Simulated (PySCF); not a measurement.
Species: C₆H₉NS.
Atom-mapped SMILES: `[CH3:1][CH:2]([CH3:3])[c:4]1[cH:5][cH:6][s:7][n:8]1` (hydrogens: H9, H10, H11 on C1; H12 on C2; H13, H14, H15 on C3; H16 on C5; H17 on C6)

Cartesian coordinates in Å at the GFN2-xTB level; atoms count from 1:
```
atom  x, y, z in Å
C1    -1.5534   -0.9005    0.7342
C2    -0.7819   -0.2179   -0.3970
C3    -1.2032    1.2462   -0.5376
C4     0.6934   -0.3137   -0.1524
C5     1.3823    0.2318    0.9605
C6     2.7134   -0.0384    0.8688
S7     3.0183   -0.9328   -0.5622
N8     1.4511   -0.9448   -1.0130
H9    -2.6200   -0.8806    0.5223
H10   -1.3805   -0.3899    1.6792
H11   -1.2400   -1.9368    0.8376
H12   -0.9866   -0.7410   -1.3364
H13   -0.6428    1.7288   -1.3351
H14   -1.0233    1.7873    0.3889
H15   -2.2634    1.3081   -0.7724
H16    0.9221    0.7792    1.7617
H17    3.5075    0.2271    1.5364
```

Level of theory: PySCF 2.14.0, density-fitted response routines, TDDFT PBE0/def2-SVPD, vertical, gas phase, core orbitals frozen in the response.

Transition dipole moments from the ground state, in atomic units and in the frame of the coordinates above (overall signs are arbitrary), for the states with f of 0.002 or more among the lowest 8:

```json
{"state": "S2", "E (eV)": "5.711", "μx": "-0.924", "μy": "0.395", "μz": "0.414"}
{"state": "S4", "E (eV)": "6.334", "μx": "-0.340", "μy": "-0.164", "μz": "-0.371"}
{"state": "S7", "E (eV)": "7.051", "μx": "0.307", "μy": "-0.004", "μz": "0.078"}
{"state": "S8", "E (eV)": "7.365", "μx": "0.016", "μy": "0.096", "μz": "-0.056"}
```

What oscillator strength does each state have?

f = (2/3) ΔE |μ|² with ΔE in hartree (27.2114 eV).

```tsv
state	|μ|² (au)	|μ| (D)	f
S2	1.182	2.76	0.165
S4	0.280	1.35	0.043
S7	0.101	0.81	0.017
S8	0.013	0.29	0.002
```

What is the point group, and which symmetry does each of these states have?

Cs. Polarised normal to the mirror plane, so A″: S8. Polarised in the mirror plane, so A′: S2, S4 and S7.

What angle do the transition dipoles of S4 and S7 make?

|cos θ| = |μa·μb| / (|μa| |μb|) = 0.79, so θ ≈ 38° (taken between 0 and 90°, since the signs are arbitrary).

What peak molar absorption coefficient would the strongest computed level give as a lone Gaussian band 0.5 eV wide at half height?

ε(max) = 2.175×10⁸ f / FWHM, with the width in cm⁻¹. S2: 2.175×10⁸ × 0.1653 / 4033 ≈ 8900 L mol⁻¹ cm⁻¹.

One conformer stands for the species.

Run time: the TDDFT PBE0/def2-SVPD run behind this (17 atoms in its input) took 71 s on one thread (processor not recorded).
